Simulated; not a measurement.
Mo2(O2CCF3)4 (Mo2C8O8F12), 30 atoms. Hardware: 2 threads of AMD EPYC 7R13 on a shared host and a share (18 GiB) of an NVIDIA H100 80GB HBM3.

In the def2 sets Mo takes a core potential; there is no spin–orbit coupling. Correlated methods freeze 28 core orbitals; core or outer-core shells of Mo are correlated, in sets that lack core-valence functions. Single mean-field runs in def2-SVP, def2-TZVP are fitted with def2-universal-jkfit.

(1) How many basis functions does each of these runs have, and roughly what does it cost? PBE0-D4/def2-SVP, charge 0 singlet, energy, from earlier orbitals; HF/STO-3G, charge 0 singlet, energy; B97M-V/def2-TZVP, charge 1 doublet at the geometry of the charge 0 singlet, energy, from earlier orbitals; PBE0-D4/def2-TZVP, charge 0 singlet, energy, from earlier orbitals; B97M-V/def2-TZVP, charge 0 singlet, energy, from earlier orbitals; PBE-D4/def2-TZVP, charge 0 triplet at the geometry of the charge 0 singlet, energy, from earlier orbitals; PBE-D4/def2-SVP, charge 0 singlet, relaxation, 5 steps; PBE-D4/def2-TZVP, charge 1 doublet at the geometry of the charge 0 singlet, energy, from earlier orbitals; PBE-D4/def2-TZVP, charge -1 doublet at the geometry of the charge 0 singlet, energy, from earlier orbitals; RPA@PBE/def2-SVP, charge 0 singlet, energy, from earlier orbitals; r2SCAN-D4/def2-TZVP, charge 0 triplet at the geometry of the charge 0 singlet, energy, from earlier orbitals; LDA (SPW92)/def2-TZVP, charge 0 singlet, energy, from earlier orbitals.

Results:

(1) Other jobs shared the machine, so times can vary by a factor of up to 3. A dash marks memory too small to be measured apart from the calling script's.

```json
{"run": "HF/STO-3G, charge 0 singlet, energy", "functions": "194", "fitting or Cholesky vectors": "2830", "wall time": "5.5 s", "peak host memory (GiB)": "–"}
{"run": "LDA (SPW92)/def2-TZVP, charge 0 singlet, energy, from earlier orbitals", "functions": "948", "fitting or Cholesky vectors": "2650", "wall time": "8 s", "peak host memory (GiB)": "–"}
{"run": "PBE0-D4/def2-SVP, charge 0 singlet, energy, from earlier orbitals", "functions": "454", "fitting or Cholesky vectors": "2650", "wall time": "8 s", "peak host memory (GiB)": "–"}
{"run": "RPA@PBE/def2-SVP, charge 0 singlet, energy, from earlier orbitals", "functions": "454", "fitting or Cholesky vectors": "4409", "wall time": "12 s", "peak host memory (GiB)": "2.4"}
{"run": "PBE-D4/def2-TZVP, charge 0 triplet at the geometry of the charge 0 singlet, energy, from earlier orbitals", "functions": "948", "fitting or Cholesky vectors": "2650", "wall time": "15 s", "peak host memory (GiB)": "–"}
{"run": "PBE0-D4/def2-TZVP, charge 0 singlet, energy, from earlier orbitals", "functions": "948", "fitting or Cholesky vectors": "2650", "wall time": "15 s", "peak host memory (GiB)": "–"}
{"run": "r2SCAN-D4/def2-TZVP, charge 0 triplet at the geometry of the charge 0 singlet, energy, from earlier orbitals", "functions": "948", "fitting or Cholesky vectors": "2650", "wall time": "19 s", "peak host memory (GiB)": "1.6"}
{"run": "B97M-V/def2-TZVP, charge 0 singlet, energy, from earlier orbitals", "functions": "948", "fitting or Cholesky vectors": "2650", "wall time": "21 s", "peak host memory (GiB)": "–"}
{"run": "PBE-D4/def2-TZVP, charge -1 doublet at the geometry of the charge 0 singlet, energy, from earlier orbitals", "functions": "948", "fitting or Cholesky vectors": "2650", "wall time": "25 s", "peak host memory (GiB)": "1.6"}
{"run": "B97M-V/def2-TZVP, charge 1 doublet at the geometry of the charge 0 singlet, energy, from earlier orbitals", "functions": "948", "fitting or Cholesky vectors": "2650", "wall time": "27 s", "peak host memory (GiB)": "2.1"}
{"run": "PBE-D4/def2-SVP, charge 0 singlet, relaxation, 5 steps", "functions": "454", "fitting or Cholesky vectors": "2650", "wall time": "30 s", "peak host memory (GiB)": "–"}
{"run": "PBE-D4/def2-TZVP, charge 1 doublet at the geometry of the charge 0 singlet, energy, from earlier orbitals", "functions": "948", "fitting or Cholesky vectors": "2650", "wall time": "84 s", "peak host memory (GiB)": "5.7"}
```
